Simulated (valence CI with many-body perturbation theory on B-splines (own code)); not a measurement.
Results of a calculation; reference values are marked as such.
**A CI+MBPT run for No63+**

Method: relativistic CI+MBPT: three valence electrons over a frozen Dirac-Fock core [Kr], radial functions for each j: 6 s, 6 p, 5 d, 5 f, 1 g, with the one-electron correlation potential Σ1 (screened to all orders), the two-electron term Σ2, the three-electron term Σ3, Breit, model QED; selected single and double excitations, second order for the rest, scaled by the run's own slope (own B-spline code, finite nucleus).

Command, and the settings that its task file holds:

```sh
python run_cv.py task.json out
```

```
atom No  Z=102  mass_number=259  rms_radius_fm=5.8989
core [Kr]
valence 4d3
avg = 1
basis = S
breit = 1
cap = 10000
capref = 1200
cscale = 1
de = -36.3
dress = 0
eps = 2e-08
extrap = 1
h = 0.27
hh = 1
l2 = 3
lcore = 6
maxit = 60
n2 = 5
natural = 1
nlev = 21
nno = [3, 3, 3, 3, 1]
nroot = 26
nsp = [3, 3, 2, 2, 0]
pt2 = 1
qed = 1
rpa = 1
s1 = 1
s2 = 1
s3 = 1
screen = 1
tol = 2e-05
whole = 1
```

It took 23 s on 1 thread of Intel(R) Xeon(R) 6975P-C (Granite Rapids) (shared host).

Log. The first blocks belong to the next ion, which gives the ionisation energy. Fields: 2J, parity (1 odd), roots, reference size, generating configurations, candidates as configurations/state functions, variational space P, stored matrix elements, Davidson steps; e2 is the range of second-order energies in hartree. The first line gives the box (bohr), its intervals, the orbitals and the steps of their self-consistent field. Window is the range of levels sought, series limit the energy at which the first omitted orbital would enter, core excitation an estimate of the first excitation out of the core, left out the lowest levels not solved, and shifts from estimates the range by which levels moved from their first estimate, all in cm⁻¹.

```
rmax 2.3 intervals 56 orbitals 40 references ['4d3', '4d2 4f', '4d 4f2', '4f3', '4d2 5s'] scf 2 t 0.7
2J=4 par=0 roots 2 ref 42 generators 2 cand 293/293 P 292/292 nnz 0 it 0
2J=4 par=0 roots 2 ref 42 generators 3 cand 43/43 P 324/324 nnz 0 it 0
   second order: generators 6 cand 11/11 e2 -0.00000 -0.00000
2J=0 par=0 roots 2 ref 17 generators 3 cand 108/108 P 124/124 nnz 0 it 0
2J=0 par=0 roots 2 ref 17 generators 4 cand 1/1 P 125/125 nnz 0 it 0
   second order: generators 5 cand 0/0 e2 -0.00000 -0.00000
reference levels 528, estimated 19, window 1742062 1/cm; series limit 16360836, core excitation 2177578
2J=3 par=0 roots 5 ref 57 generators 6 cand 563/1284 P 675/1703 nnz 0 it 4
2J=3 par=0 roots 5 ref 57 generators 9 cand 788/1855 P 798/2053 nnz 0 it 4
   second order: generators 10 cand 665/1505 e2 -0.00000 -0.00000
2J=5 par=0 roots 5 ref 67 generators 4 cand 625/1694 P 689/2003 nnz 0 it 4
2J=5 par=0 roots 5 ref 67 generators 8 cand 816/2299 P 790/2356 nnz 0 it 4
   second order: generators 9 cand 715/1946 e2 -0.00000 -0.00000
2J=9 par=0 roots 3 ref 50 generators 3 cand 210/408 P 530/1396 nnz 0 it 3
2J=9 par=0 roots 3 ref 50 generators 7 cand 787/2031 P 600/1581 nnz 0 it 4
   second order: generators 9 cand 717/1846 e2 -0.00000 -0.00000
2J=7 par=0 roots 3 ref 61 generators 2 cand 270/667 P 621/1752 nnz 0 it 3
2J=7 par=0 roots 3 ref 61 generators 6 cand 835/2417 P 723/2069 nnz 0 it 4
   second order: generators 7 cand 733/2100 e2 -0.00000 -0.00000
2J=1 par=0 roots 2 ref 32 generators 2 cand 242/374 P 572/910 nnz 0 it 0
2J=1 par=0 roots 2 ref 32 generators 6 cand 698/1105 P 705/1137 nnz 0 it 0
   second order: generators 7 cand 565/878 e2 -0.00000 -0.00000
2J=11 par=0 roots 1 ref 31 generators 1 cand 202/370 P 372/827 nnz 0 it 0
2J=11 par=0 roots 1 ref 31 generators 2 cand 680/1561 P 433/977 nnz 0 it 0
   second order: generators 4 cand 619/1411 e2 -0.00000 -0.00000
left out: unestimated 3266718, estimated none, shifts from estimates -13 to 2
operators 2.0
```

The Davidson iterations converged.

The last digits are not significant, and no measured levels were compared; by estimate large intervals hold to a few tenths of a per cent, small ones and those within an open d or f shell to about a per cent. The list stops below the first excitations out of the core. Only levels of the ground parity were solved; by the run's estimate the other parity begins above the list, which can be wrong where configurations are misplaced.

* Valence energy: -486.1187 hartree
* Ionisation energy: 4317.9 eV (NIST: 4320 ± 19 eV (theoretical))
* Reference configurations for the orbitals: 4d3, 4d2 4f, 4d 4f2, 4f3, 4d2 5s
* Radial orbitals: 40
* Box radius: 2.333 bohr
* Largest variational space: 2356
* Lowest levels: (4d3/2^3) J=3/2 0, (4d3/2^2 4d5/2) J=5/2 [a] 722150, (4d3/2^2 4d5/2) J=3/2 748730, (4d3/2^2 4d5/2) J=9/2 773690, (4d3/2^2 4d5/2) J=7/2 776580, (4d3/2^2 4d5/2) J=1/2 777050, (4d3/2^2 4d5/2) J=5/2 [b] 897700, (4d3/2 4d5/2^2) J=7/2 [a] 1487300, (4d3/2 4d5/2^2) J=9/2 1514800, (4d3/2 4d5/2^2) J=3/2 [a] 1535400, (4d3/2 4d5/2^2) J=1/2 1551100, (4d3/2 4d5/2^2) J=5/2 [a] 1551500, (4d3/2 4d5/2^2) J=11/2 1561300, (4d3/2 4d5/2^2) J=7/2 [b] 1602400 cm⁻¹

Levels are named by their leading jj configuration (3d3/2^4 stands for four electrons in 3d with j = 3/2), which in mixed levels can hold well under half, so a name can repeat and another be missing. Letters in brackets count levels of one name in rising energy.
